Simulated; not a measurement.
A geometry optimisation was started from the structure below. WCl5 (intended: SMILES [Cl][W]([Cl])([Cl])([Cl])[Cl]), positions of W1 and Cl3 exchanged.

```xyz
6

W      0.9513    -0.9886     1.8676
Cl     1.8560    -0.3962    -1.1555
Cl    -0.0005     0.0003    -0.0007
Cl    -0.9510     0.9899    -1.8669
Cl    -1.6292    -1.5099     0.0344
Cl    -0.2267     1.9044     1.1211
```
Charge 0, spin multiplicity 2.

**Question.** What does the optimisation end at, by B3LYP (VWN5)/def2-TZVP with def2 ECPs, unrestricted as run?

**Answer.** After 22 energy evaluations the energy has fallen by 246.2 kcal/mol and it ends as a complex of Cl3W + Cl + Cl (closest contact Cl3···Cl4 2.8 Å). Against the start: No longer counted as bonds: Cl2–Cl3 (2.22 → 3.89 Å), Cl3–Cl4 (2.32 → 2.84 Å), Cl3–Cl5 (2.22 → 3.89 Å), Cl3–Cl6 (2.22 → 2.85 Å). Newly counted as bonds: W1–Cl2 (3.21 → 2.25 Å), W1–Cl5 (3.21 → 2.25 Å). The end point (C2v): very flat minimum (lowest mode 18 cm⁻¹; its symmetry is not resolved).

Final geometry:
```xyz
6

W      0.3798    -1.0726     0.1330
Cl     2.4957    -1.6482    -0.3704
Cl    -0.3508     0.9927    -0.1247
Cl    -1.4980     1.6734    -2.6374
Cl    -0.9525    -2.7087     0.9135
Cl    -0.0743     2.7633     2.0859
```

Another start of this set ends 127.4 kcal/mol lower at this level (the intended structure, SMILES [Cl][W]([Cl])([Cl])([Cl])[Cl]; C2v). <S²> is 2.32 against 0.75 for a pure state, so the energy is that of a mixture of spin states. Spin–orbit coupling is left out, which matters for heavy atoms. The multiplicity was held at 2; other spin states were not compared, and one may lie lower. Which piece holds the spin is not read from the run. Distances between the pieces and their soft modes are only loosely converged. Bonds are judged by distance (1.2 times the sum of covalent radii, 1.32 for bridging hydrogen, 1.5 where pieces are held stiffly; atoms across a flat four-ring of two O, N, S or halogen bridges, and doubly bridged s-block atoms, are not joined).
